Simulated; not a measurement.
Results of a calculation; reference values are marked as such.
Problem. All-electron atom: Rf+ in [Hg] 5f14 6p(up 3, down 3) 6d1 7s2. Code: a radial shooting solver on a logarithmic mesh with Libxc functionals. Model: scalar-relativistic Kohn-Sham, PBE, spin-polarised, spherical densities, finite nucleus; open shells are filled with parallel spins first (spin-orbit coupling, left out, can overturn this in heavy ions); Fermi nuclear charge, rms radius 5.95 fm (estimated from 0.836 A^(1/3) + 0.57 fm). Some entries of the table are withheld. Estimate them.

| orbital | occ. | eigenvalue (eV) | <r^2> (bohr^2) |
|---|---|---|---|
| 1s down | 1 | -157653.7 | 0.0001812 |
| 1s up | 1 | -157653.7 | 0.0001812 |
| 2s up | 1 | -30987.52 | 0.002660 |
| 2s down | 1 | -30987.51 | 0.002660 |
| 2p up | 3 | -24420.44 | 0.002577 |
| 2p down | 3 | -24420.42 | 0.002577 |
| 3s up | 1 | -8126.493 | 0.01713 |
| 3s down | 1 | -8126.491 | 0.01713 |
| 3p up | 3 | -6351.710 | 0.01949 |
| 3p down | 3 | -6351.708 | 0.01949 |
| 3d up | 5 | -5097.754 | 0.01645 |
| 3d down | 5 | -5097.746 | 0.01645 |
| 4s up | 1 | -2220.560 | 0.07716 |
| 4s down | 1 | -2220.550 | 0.07716 |
| 4p up | 3 | -1644.059 | 0.09384 |
| 4p down | 3 | -1644.049 | 0.09384 |
| 4d up | 5 | -1166.070 | 0.1013 |
| 4d down | 5 | -1166.059 | 0.1012 |
| 4f up | 7 | -695.3959 | 0.09405 |
| 4f down | 7 | -695.3860 | 0.09405 |
| 5s up | 1 | -532.0190 | 0.3085 |
| 5s down | 1 | -531.9943 | 0.3085 |
| 5p up | 3 | -344.8792 | 0.4037 |
| 5p down | 3 | -344.8609 | 0.4037 |
| 5d up | 5 | -177.9128 | 0.5374 |
| 5d down | 5 | -177.8962 | 0.5373 |
| 6s up | 1 | -85.6586 | 1.455 |
| 6s down | 1 | -85.4754 | 1.450 |
| 6p up | 3 | -41.9103 | 2.385 |
| 6p down | 3 | -41.5124 | 2.370 |
| 5f up | 7 | -25.9531 | 1.067 |
| 5f down | 7 | -25.8503 | 1.059 |
| 7s up | 1 | (1) | (2) |
| 7s down | 1 | (3) | (4) |
| 6d up | 1 | -9.6605 | 6.995 |
| 6d down | 0 | -9.0694 | 7.150 |

Solution. 
(1) 7s up eigenvalue (eV): -12.7186
(2) 7s up <r^2> (bohr^2): 10.20
(3) 7s down eigenvalue (eV): -12.1672
(4) 7s down <r^2> (bohr^2): 10.42

Run time: the run behind this needed 0.41 s on one thread (processor not recorded).
